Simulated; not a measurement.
Ideal-gas functions of CH5ClNSi, SMILES `C[N][SiH2]Cl` radical at 800 K and 1 bar, from a frequency run at PBE0-D4/def2-TZVP.

Molar mass 94.6 g/mol, point group C1 (symmetry number 1), electronic degeneracy 2, moments of inertia 30.183, 252.979, 273.419 u Å². Harmonic wavenumbers (cm⁻¹, unscaled): 27, 75, 146, 259, 520, 560, 680, 715, 870, 928, 978, 1106, 1190, 1385, 1428, 1502, 2214, 2221, 2961, 3014, 3076.

Use S(trans) = R[1.5 ln M + 2.5 ln T − 1.1517]; rotational temperatures θ = 24.2544 K / I; S(rot) = R[ln(√π/σ · √(T³/θAθBθC)) + 1.5]; for each mode x = 1.438777 ν̃/T, S = R[x/(eˣ − 1) − ln(1 − e⁻ˣ)] and H = RT x/(eˣ − 1); 1 cm⁻¹ = 0.0119627 kJ/mol; R = 8.31446 J/(mol·K).

**Question.** By hand: the entropy, in J/(mol·K).

**Answer.** Translation 186.1. Rotation: θ = 0.8036, 0.0959, 0.0887 K, giving 121.3. Vibration, mode by mode: 33.47, 24.98, 19.46, 14.74, 9.17, 8.60, 7.14, 6.77, 5.39, 4.96, 4.61, 3.84, 3.41, 2.59, 2.44, 2.19, 0.79, 0.78, 0.26, 0.24, 0.22, in all 156.0. Electronic 5.8. Sum 469.2 J/(mol·K).

**Question.** By hand: H − E and G − E in kJ/mol, counted from the electronic energy.

**Answer.** Zero-point energy ½ × 25855 × 0.0119627 = 154.6; thermal vibration 55.7; translation, rotation and pV give 4 RT = 26.6. H − E = 236.9 kJ/mol, and G − E = 236.9 − 800 × 469.2/1000 = -138.5 kJ/mol.

Vibration gives 33 % of the entropy, 77.9 J/(mol·K) of it from the modes under 150 cm⁻¹: soft modes count most, and the harmonic formula is weakest for them. The sum counts one conformer and one mirror image; others add a mixing term.

Wall times of runs on this molecule (9 atoms): PBE0-D4/def2-TZVP relaxation, 1.9 min; PBE0-D4/def2-TZVP vibrational analysis, 2.8 min. They ran on 2 threads of AMD EPYC 7R13. The hosts were shared with other jobs. The program was a development build.
